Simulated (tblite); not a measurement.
Compound: C₆H₆BrNO₂.
Atom-mapped SMILES: `[O:1]=[C:2]1[CH2:3][CH:4]=[N:5][CH2:6]/[C:7](=[CH:8]/[Br:9])[O:10]1` (hydrogens: H11, H12 on C3; H13 on C4; H14, H15 on C6; H16 on C8)

Computed with GFN2-xTB (tblite), gas phase: L-BFGS steps from a force-field or distance-geometry start until the largest atomic force falls under 0.01 eV/Å.

Step 7: E = -843.5735 eV
```
atom  x, y, z in Å  |  force x, y, z in eV/Å
O1     -1.7003    2.2870    0.5412   -0.073   0.153   0.006
C2     -1.1186    1.2611    0.3442    0.047  -0.004  -0.002
C3     -1.8607   -0.0308    0.0481    0.072  -0.019  -0.021
C4     -1.2395   -0.8146   -1.0728   -0.137   0.077  -0.061
N5     -0.1011   -1.3368   -1.0544    0.085  -0.029   0.048
C6      0.7061   -1.1519    0.1305   -0.006   0.015  -0.006
C7      1.1458    0.2830    0.2430   -0.166  -0.041   0.003
C8      2.4364    0.6010    0.1748    0.098  -0.116  -0.009
Br9     3.1312    2.3346    0.2959   -0.102   0.145   0.006
O10     0.2281    1.2926    0.3976    0.041  -0.021   0.018
H11    -2.8949    0.2266   -0.1823    0.042   0.047   0.079
H12    -1.8418   -0.6307    0.9662   -0.021  -0.034  -0.016
H13    -1.8240   -0.9250   -1.9756    0.006  -0.063  -0.046
H14     1.5809   -1.7933    0.0354    0.054  -0.030   0.009
H15     0.1550   -1.4384    1.0388    0.012  -0.021   0.000
H16     3.1897   -0.1556    0.0580    0.049  -0.059  -0.008
```

Step 8: E = -843.5756 eV
```
atom  x, y, z in Å  |  force x, y, z in eV/Å
O1     -1.6979    2.2902    0.5415   -0.016   0.033  -0.027
C2     -1.1173    1.2622    0.3430    0.002   0.052   0.043
C3     -1.8600   -0.0307    0.0484    0.067   0.001  -0.016
C4     -1.2406   -0.8145   -1.0740   -0.099   0.065  -0.044
N5     -0.1016   -1.3364   -1.0536    0.072  -0.034   0.029
C6      0.7059   -1.1518    0.1310   -0.017  -0.014  -0.004
C7      1.1449    0.2816    0.2432    0.004   0.002  -0.003
C8      2.4382    0.6010    0.1747   -0.102  -0.131   0.003
Br9     3.1257    2.3367    0.2960   -0.089   0.135   0.004
O10     0.2292    1.2904    0.3980    0.009   0.041   0.020
H11    -2.8934    0.2292   -0.1788    0.012   0.043   0.061
H12    -1.8420   -0.6330    0.9660   -0.009  -0.011  -0.036
H13    -1.8222   -0.9283   -1.9787   -0.002  -0.047  -0.023
H14     1.5823   -1.7914    0.0345    0.036  -0.039   0.016
H15     0.1537   -1.4386    1.0393    0.029  -0.022  -0.011
H16     3.1874   -0.1575    0.0580    0.104  -0.073  -0.013
```

Step 9: E = -843.5780 eV
```
atom  x, y, z in Å  |  force x, y, z in eV/Å
O1     -1.6952    2.2945    0.5414    0.032  -0.079  -0.056
C2     -1.1157    1.2646    0.3424   -0.026   0.069   0.075
C3     -1.8580   -0.0304    0.0486    0.019   0.045  -0.008
C4     -1.2426   -0.8137   -1.0762    0.038   0.010  -0.009
N5     -0.1021   -1.3362   -1.0522   -0.020  -0.013  -0.011
C6      0.7054   -1.1522    0.1316   -0.005  -0.037  -0.008
C7      1.1450    0.2801    0.2435   -0.023  -0.003   0.006
C8      2.4378    0.5986    0.1747   -0.048  -0.078   0.003
Br9     3.1172    2.3416    0.2962   -0.094   0.057  -0.002
O10     0.2305    1.2887    0.3990   -0.001   0.094   0.022
H11    -2.8912    0.2332   -0.1732   -0.010   0.033   0.038
H12    -1.8425   -0.6360    0.9650    0.014   0.014  -0.055
H13    -1.8200   -0.9332   -1.9831   -0.013  -0.023   0.005
H14     1.5844   -1.7897    0.0336   -0.003  -0.039   0.022
H15     0.1527   -1.4395    1.0396    0.042  -0.025  -0.013
H16     3.1867   -0.1614    0.0578    0.099  -0.025  -0.008
```

Problem. Estimate the geometry and energy of step 10. (The exact step hangs on the optimiser's Hessian estimate; all steps are aligned on step 9, rigid shifts and turns removed.)

Solution. E = -843.5796 eV, largest force 0.111 eV/Å
```
atom  x, y, z in Å  |  force x, y, z in eV/Å
O1     -1.6941    2.2969    0.5404    0.032  -0.086  -0.051
C2     -1.1148    1.2666    0.3433   -0.016   0.041   0.059
C3     -1.8563   -0.0293    0.0484   -0.007   0.058  -0.002
C4     -1.2433   -0.8127   -1.0779    0.089  -0.013   0.012
N5     -0.1027   -1.3364   -1.0516   -0.054  -0.014  -0.034
C6      0.7051   -1.1532    0.1317   -0.006  -0.036  -0.012
C7      1.1436    0.2790    0.2437    0.034   0.005   0.010
C8      2.4374    0.5952    0.1747   -0.037  -0.018   0.006
Br9     3.1100    2.3460    0.2963   -0.107  -0.027  -0.009
O10     0.2315    1.2895    0.4001    0.001   0.084   0.021
H11    -2.8898    0.2362   -0.1690   -0.020   0.030   0.017
H12    -1.8425   -0.6376    0.9634    0.030   0.022  -0.057
H13    -1.8192   -0.9366   -1.9857   -0.014  -0.005   0.027
H14     1.5858   -1.7897    0.0338   -0.028  -0.029   0.019
H15     0.1531   -1.4406    1.0396    0.036  -0.033  -0.004
H16     3.1886   -0.1642    0.0574    0.066   0.021  -0.002
```

The energy changes by -0.0016 eV. The first-order estimate −F·Δx gives -0.0022 eV and the mean of the old and new forces, exact on a quadratic surface, -0.0016 eV. The step makes an angle of 54° with the force vector and moves no atom by more than 0.008 Å.

What follows is the cost of the whole relaxation. On one thread, Intel Xeon at 2.70 GHz (x86_64), no GPU (shared host), this took 0.39 s.
